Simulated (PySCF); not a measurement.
## `FC(F)(Br)Br`: ΔSCF against reference XPS values

The experiment to reproduce (core binding energies): C 1s of C2 297.87 eV [1]. Sources and the comparison follow the method.

CBr2F2.
Geometry (PBE0-D3(BJ)/def2-SVP, Å), atoms numbered from 1 in this order:
```
atom  x, y, z in Å
F1     0.4025    0.3455   -1.3049
C2     0.0475   -0.0946   -0.1119
F3     0.0890   -1.4139   -0.1245
Br4   -1.7601    0.4835    0.2690
Br5    1.2960    0.5691    1.2101
```

Method used: PySCF 2.14.0, delta-SCF UKS SCAN, pcX-2 on the ionised atom, pcseg-1 elsewhere, spin-free X2C. Each binding energy is the total energy of the core-ionised species, with the hole localised on one atom, minus that of the ground state; both are solved self-consistently, so orbital relaxation is included.

```tsv
atom	environment	level	this calculation (eV)	reference (eV)	difference (eV)	source
C2	CF2 carbon	C 1s	298.14	297.87	+0.27	[1]
```

[1] measured, gas; Wang, Chong, Molecules 2025, 30, 2887 (The role of exchange energy in modeling core-electron binding energies of strongly polar bonds) Note: vertical.

Problem. How far is it from the measured entries?

Solution. The one measured value differs by +0.27 eV, too little evidence for a typical error. The calculation is vertical and has no vibrational structure, and measured positions depend on the energy calibration.

Problem. What does the calculation give for the levels without a reference value here?

Solution. F1/F3 F 1s 694.55 eV.

The first atom of each set that the bonding makes equivalent was ionised and stands for the set. No level of bromine is listed. Isolated species at its PBE0-D3(BJ)/def2-SVP geometry, gas phase.

Time: 11 s wall; peak memory 0.36 GiB. Hardware: one thread, Arm Neoverse N1 (aarch64), shared host.
